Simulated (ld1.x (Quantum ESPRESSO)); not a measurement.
# polonium (Po): TM pseudisation with LDA (PZ), scalar-relativistic reference atom.

polonium, norm-conserving Troullier–Martins (Kleinman–Bylander form), made with ld1.x (Quantum ESPRESSO) 7.5 (LDA (PZ), scalar-relativistic). Core [Kr] 4d10 4f14 5s2, reference 5p6 5d10 6s2 6p2 (charge +2). Waves: 6s (bound): rc 1.85 bohr; 5p (bound): rc 1.55 bohr; 5f channel at 0.05 Ry: rc 2.05 bohr; 5d (bound): rc 1.95 bohr. Local part: the d channel. Core correction: a·sin(br)/r model core inside 1.10 bohr.

Occupied shells without a wave of their own: 6p. They enter only through the test configuration that unscreens the potential, and ld1.x also counts them in the model core charge.

All-electron outer shells of the reference configuration (LDA (PZ), scalar-relativistic, ld1.x):

```csv
shell,level (eV),outermost node (bohr),outermost maximum (bohr)
5s,-190.57,0.43,0.76
5p,-124.69,0.47,0.83
5d,-51.63,0.50,0.99
6s,-34.35,0.95,1.77
6p,-21.48,1.10,2.16
```

Results:

```
Cutoffs needed           : 70 Ry and 90 Ry (the cutoffs (Ry, on a coarse ladder) from which the occupation-weighted sum of valence levels, in a spherical-Bessel basis at the reference potential, stays within 10 and 1 mRy of its value at 400 Ry)
Ghost test               : ghost state, extra bound levels that the all-electron valence spectrum of the same l lacks: s at -126.2 eV; a true bound ghost makes a file unfit for plane-wave use (spherical-Bessel basis up to 400 Ry, 20 bohr box)
Largest excitation error : -308 meV (all-electron minus pseudo) for 5p6 5d10 6s2 6p4.3, out of 7 test configurations
```

Note: ghost state, extra bound levels that the all-electron valence spectrum of the same l lacks: s at -126.2 eV. A true bound ghost makes a file unfit for plane-wave use. ld1.x takes every shell without a wave as core, so the model core holds the 6p electrons as well and exchange and correlation see them twice. This cancels in the reference configuration, but the file is broken for other ones, and its errors say nothing about a proper core correction.

Generation and tests took about 2.8 s on one core of a shared server CPU.
